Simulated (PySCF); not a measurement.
Predicted microwave data (PBE0/pcSseg-1 in PySCF (dipole) on a GFN2-xTB geometry, gas phase) for one isomer of C6H10N2OSi:

* Rotational constants: A = 1255, B = 999.1, C = 706.2 MHz
* Dipole components: |μa| = 5.53 D, |μb| = 1.96 D, |μc| = 2.26 D
* Inertial defect: -192.81 u·Å²
* κ: 0.07

Question: Which structure is it? (One computed conformer of each.)
A. `[CH2:1]=[C:2]([C:3]#[N:4])[CH2:5][NH:6][SiH2:7][C:8]([CH3:9])=[O:10]` with C1–C2–C5–N6 0°, C2–C5–N6–Si7 -91°, C5–N6–Si7–C8 169°, N6–Si7–C8–C9 168°
B. `[CH3:1][C:2](=[O:3])[SiH2:4][NH:5][CH2:6]/[CH:7]=[CH:8]\[C:9]#[N:10]` with C1–C2–Si4–N5 164°, C2–Si4–N5–C6 173°, Si4–N5–C6–C7 -87°, N5–C6–C7–C8 127°
C. `[CH3:1][NH:2][SiH2:3][O:4][c:5]1[cH:6][cH:7][cH:8][cH:9][n:10]1` with C1–N2–Si3–O4 177°, N2–Si3–O4–C5 176°, Si3–O4–C5–C6 180°
D. `[CH2:1]=[CH:2][CH2:3][N:4]([SiH2:5][C:6]#[N:7])[C:8]([CH3:9])=[O:10]` with C1–C2–C3–N4 -117°, C2–C3–N4–Si5 83°, C3–N4–Si5–C6 -108°, C3–N4–C8–C9 -5°

Answer: D. It is C=CCN([SiH2]C#N)C(C)=O, an asymmetric top, point group C1. The candidates at the same level (rigid rotor, commonest isotopes):

| SMILES | A (MHz) | B (MHz) | C (MHz) | μa (D) | μb (D) | μc (D) | Δ (u·Å²) | point group | rotor |
| --- | --- | --- | --- | --- | --- | --- | --- | --- | --- |
| C=CCN([SiH2]C#N)C(C)=O | 1255 | 999.1 | 706.2 | 5.53 | 1.96 | 2.26 | -192.81 | C1 | asymmetric top |
| CN[SiH2]Oc1ccccn1 | 4466 | 528.6 | 476.9 | 0.56 | 0.92 | 0.54 | -9.55 | – | near-prolate asymmetric top |
| CC(=O)[SiH2]NC/C=C\C#N | 2717 | 456.8 | 419.2 | 1.85 | 1.38 | 1.09 | -86.58 | C1 | near-prolate asymmetric top |
| C=C(C#N)CN[SiH2]C(C)=O | 3472 | 444.3 | 427.4 | 4.18 | 0.54 | 1.16 | -100.49 | C1 | near-prolate asymmetric top |

`C=C(C#N)CN[SiH2]C(C)=O` has A 177 % too high; `CC(=O)[SiH2]NC/C=C\C#N` has A 116 % too high; `CN[SiH2]Oc1ccccn1` has A 256 % too high. No structure here is proved a minimum.

Timing: 4 timed runs behind this (PBE0/pcSseg-1 NMR shielding; inputs of 20 atoms) took 47 s to 1.9 min of wall time each, on one thread of Arm Neoverse N1 or Arm Neoverse V2. The hosts were shared, so the times are rough.
